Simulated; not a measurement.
Reactions of `COC1(F)C=C1`.

Gas-phase electronic energies from the program, PBE0-D4/def2-TZVP geometries. CCSD(T)/CBS is the MP2 limit (def2-TZVPP, def2-QZVPP) plus CCSD(T) − MP2 in def2-TZVPP, frozen cores. This one scheme is used for every species. Functionals use def2-TZVPP. B3LYP here is the variant with VWN-RPA as its local correlation; programs differ in this. Elements past krypton have def2 core potentials. For Zr outer-core shells are correlated without core-valence functions, which leaves a few kJ/mol of doubt a bond. One conformer a species, not always the lowest.

```
                                                                                  reaction  PBE0-D4 (kJ/mol)  B3LYP-D4 (kJ/mol)  CCSD/CBS(def2) (kJ/mol)  ωB97M-V (kJ/mol)
`COC1(F)C=C1` + `[CH3][Zr]([NH2])([OH])[OH]` → `C[O][Zr]([CH3])([NH2])[OH]` + `OC1(F)C=C1`                 1                  2                        5                 5
                                                `COC1(F)C=C1` + H₂O → `OC1(F)C=C1` + CH₃OH                11                 13                       15                13
                                                `COC1(F)C=C1` + H–F → `FC1(F)C=C1` + CH₃OH                11                 11                       17                11
                                   `COC1(F)C=C1` + `C=C=COC` → `C=C=C(C)OC` + `OC1(F)C=C1`               -42                -37                      -43               -41
```

(1) Give the CCSD(T)/CBS values in the same order. (Estimate.)

Largest T1 diagnostic: 0.016, for `[CH3][Zr]([NH2])([OH])[OH]`.

Answers

(1) The program gave: 4, 17, 19, -43 kJ/mol.

Wall times of runs on species here (2 to 15 atoms): CCSD(T)/def2-QZVPP single point (3 runs), 0.75 to 87 s each on 2 threads; PBE0-D4/def2-TZVP vibrational analysis (7 runs), 0.8 s to 4.1 min each on 2 threads, plus one NVIDIA H100 GPU for 2 of the runs. They ran on AMD EPYC 7R13 or Arm Neoverse V2 (where recorded). Some hosts and some GPUs were shared, and the program was a development build.
